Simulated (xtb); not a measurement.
AgI (SMILES [Ag][I]), singlet, from a rough starting geometry (GFN-xTB shapes and energies of metal compounds can be far from the true ones).

Input for xtb:
```
$ xtb mol.xyz --gfn 2 --opt vtight --json

# file mol.xyz
2

Ag    -0.86085108    -0.58478066    -0.66254672
I      0.85197781     0.60055590     0.76570479
```

**Question.** What does this run give for the dipole moment, HOMO-LUMO gap, total energy at the end of the optimisation?

**Answer.** 
| Property | Result |
|---|---|
| dipole moment | 8.36 D |
| HOMO-LUMO gap | 4.31 eV |
| total energy at the end of the optimisation | -7.7644 Eh |
